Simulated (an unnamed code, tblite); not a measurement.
Cost and result up the ladder for cis-[FeBr2(NCMe)4]+ (C₈H₁₂Br₂FeN₄⁺) (27 atoms). The state is a sextet with charge 1. Geometry: PBE-D4/def2-SVP.

Cartesian coordinates in Å:
```
Fe 0.340 1.037 -0.466
Br 2.297 1.507 -1.715
N -1.343 0.175 0.727
C -2.308 -0.056 1.340
C -3.518 -0.310 2.099
H -4.125 0.616 2.157
H -3.265 -0.637 3.127
H -4.119 -1.102 1.610
Br -0.780 3.122 -0.368
N 1.044 -1.079 -0.318
C 1.596 -2.106 -0.366
C 2.307 -3.369 -0.441
H 3.272 -3.224 -0.967
H 1.705 -4.115 -0.997
H 2.507 -3.759 0.576
N 1.318 1.326 1.418
C 1.925 1.706 2.339
C 2.686 2.207 3.466
H 2.212 3.129 3.860
H 3.719 2.447 3.144
H 2.727 1.450 4.274
N -0.757 0.384 -2.187
C -1.279 0.254 -3.222
C -1.916 0.122 -4.517
H -1.156 0.210 -5.320
H -2.669 0.925 -4.649
H -2.420 -0.862 -4.605
```

The unnamed code on 8 threads of Intel Xeon 6975P-C on a shared host; xTB runs through tblite. Times are rough, summed over both states, and most runs start from the orbitals of an earlier one. PBE0-D4/def2-TZVP serves as the yardstick here, not as an exact answer. The other state is a doublet at its own geometry.

The xTB rows come from tblite. Single mean-field runs in def2-TZVP are fitted with def2-universal-jkfit. The name describes the sextet; other states may take another shape.

Run but left out: HF/STO-3G, HF/def2-SVP, MP2/def2-SVP (doublet: ⟨S²⟩ 1.16 to 2.43, where a pure state has 0.75).

xTB has no spin-polarisation term.

| level | functions | wall time | doublet − sextet (eV) | difference from PBE0-D4/def2-TZVP (eV) |
| --- | --- | --- | --- | --- |
| GFN2-xTB | 87 | – | -2.57 | -3.44 |
| GFN1-xTB | 99 | – | -2.46 | -3.32 |
| PBE-D4/def2-TZVP (with forces) | 585 | 25 s | -0.28 | -1.14 |
| BLYP-D4/def2-TZVP | 585 | 28 s | -0.24 | -1.10 |
| r2SCAN-D4/def2-TZVP (with forces) | 585 | 48 s | 0.46 | -0.40 |
| PBE0-D4/def2-TZVP | 585 | 1.9 min | 0.86 | 0.00 |
